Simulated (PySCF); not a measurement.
A homologous series of growing length: n-germane silyl/silyl. All species are isolated molecules in the gas phase. One relaxed conformer stands for each flexible species; it need not be the lowest. Strings in code marks are SMILES.

Level of theory: r2SCAN-D4/def2-TZVP // r2SCAN-D4/def2-SVP (PySCF). 

| n | species | HOMO–LUMO gap (eV) |
|---|---|---|
| 2 | `[SiH3][GeH2][GeH2][SiH3]` (Si–Ge–Ge–Si torsion 178°) | 5.86 |
| 3 | `[SiH3][GeH2][GeH2][GeH2][SiH3]` (Si–Ge–Ge–Ge torsion 175°, Ge–Ge–Ge–Si torsion 178°) | 5.39 |
| 4 | `[SiH3][GeH2][GeH2][GeH2][GeH2][SiH3]` | 5.06 |
| 5 | `[SiH3][GeH2][GeH2][GeH2][GeH2][GeH2][SiH3]` | 4.82 |
| 6 | `[SiH3][GeH2][GeH2][GeH2][GeH2][GeH2][GeH2][SiH3]` | 4.63 |
| 7 | `[SiH3][GeH2][GeH2][GeH2][GeH2][GeH2][GeH2][GeH2][SiH3]` | 4.49 |

Question: Fit the HOMO–LUMO gap to a + b/n by least squares and give the limit of the infinite chain.

Answer: a = 4.03 eV and b = 3.80 eV, with a largest residual of 0.09 eV. The limit a is a rough one, since the points curve about the line: the gaps at n = 2 and n = 7 lie below it and the one at n = 3 above it. At the long end the gap still falls faster with 1/n than the fit says.
